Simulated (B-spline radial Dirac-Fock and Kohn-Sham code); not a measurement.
X-ray scattering factor of Pu⁷⁷⁺

System: the Pu⁷⁷⁺ ion, configuration 1s2 2s2 2p6 3s2 3p5.

Calculated with a B-spline atomic structure program, using Dirac-Fock orbitals of the configuration average with a finite nucleus. f₀ is the Fourier transform of the spherical electron density, S the Waller-Hartree incoherent function, and s = sin θ/λ.

```tsv
s (Å⁻¹)	f₀	S
0	17.000	0.000
0.04	16.998	0.002
0.05	16.997	0.004
0.06	16.995	0.005
0.08	16.992	0.010
0.09	16.990	0.012
0.12	16.981	0.022
0.15	16.971	0.034
0.18	16.958	0.049
0.23	16.932	0.079
0.29	16.892	0.125
0.36	16.834	0.192
0.45	16.742	0.298
0.57	16.589	0.472
0.71	16.369	0.719
0.88	16.047	1.076
1.11	15.526	1.637
1.38	14.813	2.378
1.73	13.775	3.400
2.16	12.427	4.647
2.7	10.783	6.075
3.38	9.012	7.577
4.23	7.406	9.029
```

f₀ starts at the number of electrons, 17, and has fallen to half at s ≈ 3.65 Å⁻¹. The sum of ⟨r²⟩ over the electrons is 0.1752 bohr².
